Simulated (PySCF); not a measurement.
Compound: C₃H₁₄N₄Si.
Geometry (GFN2-xTB, Å), atoms numbered from 1 in this order:
```xyz
22
C3H14N4Si angstrom
C      3.2041   -0.2606   -0.0594
N      2.2251    0.7877    0.0825
Si     0.6388    0.5011    0.6816
N     -0.0080    2.1026    0.7763
N      0.0274   -0.6998   -0.3922
C     -1.1664   -1.4800   -0.2045
C     -2.4121   -0.8583   -0.8687
N     -2.7766    0.4480   -0.3537
H      2.6958   -1.1733   -0.3595
H      3.9336    0.0067   -0.8284
H      3.7454   -0.4624    0.8721
H      2.6510    1.6483    0.3881
H      0.4379   -0.0480    2.0270
H     -0.9268    2.2639    1.1498
H      0.2119    2.7833    0.0693
H      0.3153   -0.6678   -1.3586
H     -1.3428   -1.5663    0.8708
H     -1.0185   -2.4893   -0.6094
H     -2.2329   -0.7492   -1.9424
H     -3.2638   -1.5297   -0.7293
H     -2.9571    0.3818    0.6437
H     -1.9916    1.0808   -0.4738
```

Computed at PBE0/pcSseg-1 (PySCF, non-relativistic), with Q(14N) = 0.02044 b: N2, 14N (I = 1): χzz = -4.754 MHz, η = 0.408; N4, 14N (I = 1): χzz = -4.396 MHz, η = 0.384; N5, 14N (I = 1): χzz = -4.664 MHz, η = 0.427; N8, 14N (I = 1): χzz = -5.320 MHz, η = 0.146.

Find the zero-field quadrupole resonance frequencies of 14N at N2.

From ν± = (3/4)|χ|(1 ± η/3) and ν0 = |χ|η/2: ν+ 4.051 MHz, ν− 3.080 MHz, ν0 0.970 MHz (silicon-bound nitrogen).

Where would the pure quadrupole (NQR) lines of 14N at N4 fall for the rigid, isolated species?

From ν± = (3/4)|χ|(1 ± η/3) and ν0 = |χ|η/2: ν+ 3.719 MHz, ν− 2.875 MHz, ν0 0.844 MHz (silicon-bound nitrogen).

Find the zero-field quadrupole resonance frequencies of 14N at N5.

From ν± = (3/4)|χ|(1 ± η/3) and ν0 = |χ|η/2: ν+ 3.996 MHz, ν− 3.000 MHz, ν0 0.996 MHz (silicon-bound nitrogen).

Find the zero-field quadrupole resonance frequencies of 14N at N8.

From ν± = (3/4)|χ|(1 ± η/3) and ν0 = |χ|η/2: ν+ 4.184 MHz, ν− 3.795 MHz, ν0 0.389 MHz (primary amine nitrogen).

In a crystal, neighbours and librations shift these lines. GFN2-xTB bond lengths can be off by several hundredths of an ångström, more for odd bonds, and the gradients follow them. The basis is small and wasn't made for field gradients, so the couplings can be 20 % off.

One conformer stands for the species.

Cost: the PBE0/pcSseg-1 NMR shielding run behind this (22 atoms in its input) took 59 s of wall time on one thread of Arm Neoverse V1, with a peak memory of 1 GiB. The host was shared with other jobs, which can slow a run.
